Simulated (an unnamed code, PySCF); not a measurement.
Compounds of Si with 4 ligands, in which NH2 is traded for H. Quantity: H-Si bond dissociation enthalpy, 298 K, in kcal/mol. Structures are relaxed separately at B3LYP-D3(BJ)/def2-TZVP in the unnamed code, one conformer each, not searched for the lowest. Frequencies are from the unnamed code or PySCF. Cores are frozen in the correlated levels unless marked. Open shells are spin-unrestricted. No spin-orbit coupling. Non-relativistic. Basis-set limits of correlation are two-point, X^-3; Hartree-Fock from the larger set. Rows marked 298 K are enthalpies with B3LYP-D3(BJ) harmonic zero-point and thermal terms. The first level has limits of its own.

```tsv
n(H)	species (SMILES)	CCSD(T)/CBS(cc-pV(T+d)Z,cc-pV(Q+d)Z) (unnamed code)	PBE/def2-TZVPD (unnamed code)	B3LYP-D3(BJ)/def2-TZVPD (unnamed code + dftd3)
1	N[SiH](N)N, to N[Si](N)N + H atom	96.9	87.1	92.9
2	N[SiH2]N, to N[SiH]N + H atom	93.7	85.4	90.4
3	N[SiH3], to N[SiH2] + H atom	?	?	?
4	[SiH4] (SiH4), to [SiH3] (SiH3) + H atom	92.0	86.2	90.8
```

Task: Fit a straight line through the known rows at each level by least squares, predict the withheld row (n(H) = 3), and compare with the run.

Result: 
- The known rows have mean n(H) = 2.33333 and Σ(n(H) - mean)² = 4.6667.
- CCSD(T)/CBS(cc-pV(T+d)Z,cc-pV(Q+d)Z): mean 94.200, Σ(n(H) - mean)(y - mean) = -7.100, slope -1.521 kcal/mol a step; the line gives 94.200 + (-1.521)×(3 - 2.33333) = 93.2; the run gives 91.4, -1.8 from the line, whose largest residual on the known rows is 1.0.
- PBE/def2-TZVPD: mean 86.233, Σ(n(H) - mean)(y - mean) = -0.933, slope -0.200 kcal/mol a step; the line gives 86.233 + (-0.200)×(3 - 2.33333) = 86.1; the run gives 83.4, -2.7 from the line, whose largest residual on the known rows is 0.9.
- B3LYP-D3(BJ)/def2-TZVPD: mean 91.367, Σ(n(H) - mean)(y - mean) = -2.667, slope -0.571 kcal/mol a step; the line gives 91.367 + (-0.571)×(3 - 2.33333) = 91.0; the run gives 88.5, -2.5 from the line, whose largest residual on the known rows is 1.2.
- PBE minus the first level along the series: -9.8, -8.3, -8.0, -5.8 kcal/mol.
